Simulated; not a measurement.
Cartesian coordinates in Å:
```
O 0.4800 0.6582 -2.1689
C 0.2849 0.1397 -1.1299
O 0.3403 -1.0277 -0.5978
Ge -0.2550 0.2630 0.7669
H -1.6341 -0.2245 1.2342
H 0.7839 0.1914 1.8955
```

Charge 0, multiplicity 1.

(1) List the r2SCAN/def2-TZVPP orbital energies in eV. (Estimate.)

Results:

(1) Computed: Occupied: -10835.40, -1350.48, -1200.58, -1200.50, -1200.50, -517.40, -516.47, -277.30, -168.65, -118.50, -118.27, -118.24, -31.87, -31.68, -31.64, -31.50, -31.46, -29.45, -27.77, -15.51, -14.36, -12.23, -12.23, -11.95, -9.63, -8.91, -8.48, -6.47. Lowest empty: -2.76, -1.17, -0.36, 0.88, 1.99, 3.16, 4.22, 4.87.
